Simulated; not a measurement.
All-electron atom: At XXVI in [Kr] 4d10 4f14.

All-electron calculation, Dirac Kohn-Sham, PBE, spin-unpolarised, spherical densities, finite nucleus; Fermi nuclear charge, rms radius 5.5391 fm. Program: a radial shooting solver on a logarithmic mesh with Libxc functionals.

Energy parts (eV):
| part | energy |
|---|---|
| total | -616498.63 |
| kinetic | 727555.09 |
| electron-nucleus | -1527488.18 |
| Hartree | 194078.61 |
| exchange-correlation | -10644.16 |

Orbitals (lengths in bohr, moments of r in powers of bohr; <r^-3> diverges for s and p1/2):
| orbital | occ. | eigenvalue (eV) | <r> | <r^2> | <1/r> | <r^-3> |
|---|---|---|---|---|---|---|
| 1s1/2 | 2 | -96352.59 | 0.01529 | 0.0003254 | 107.1 | - |
| 2s1/2 | 2 | -17996.29 | 0.06357 | 0.004852 | 26.68 | - |
| 2p1/2 | 2 | -17344.01 | 0.05194 | 0.003392 | 26.65 | - |
| 2p3/2 | 4 | -14741.84 | 0.06123 | 0.004566 | 20.81 | 26600 |
| 3s1/2 | 2 | -4875.995 | 0.1651 | 0.03134 | 9.782 | - |
| 3p1/2 | 2 | -4578.466 | 0.1557 | 0.02835 | 9.697 | - |
| 3p3/2 | 4 | -3990.298 | 0.1725 | 0.03458 | 8.164 | 6394 |
| 3d3/2 | 4 | -3503.271 | 0.1494 | 0.02620 | 8.067 | 1129 |
| 3d5/2 | 6 | -3379.269 | 0.1545 | 0.02788 | 7.734 | 906.2 |
| 4s1/2 | 2 | -1625.759 | 0.3605 | 0.1467 | 4.197 | - |
| 4p1/2 | 2 | -1494.211 | 0.3600 | 0.1474 | 4.093 | - |
| 4p3/2 | 4 | -1344.517 | 0.3932 | 0.1754 | 3.572 | 1644 |
| 4d3/2 | 4 | -1130.048 | 0.3921 | 0.1768 | 3.395 | 269.2 |
| 4d5/2 | 6 | -1101.591 | 0.4021 | 0.1857 | 3.282 | 211.5 |
| 4f5/2 | 6 | -821.2694 | 0.3942 | 0.1812 | 3.014 | 50.36 |
| 4f7/2 | 8 | -814.1625 | 0.3989 | 0.1854 | 2.973 | 47.70 |

The highest occupied level is 4f7/2 at -814.16 eV. The density falls to 0.001 e/bohr^3 at r = 1.30 bohr. Summed over all electrons, <r^2> = 6.246 bohr^2, which gives a Langevin (diamagnetic) susceptibility term of -4.95 x 10^-6 cm^3/mol.

Run time: the calculation behind this took 0.11 s of wall time on one thread (processor not recorded).
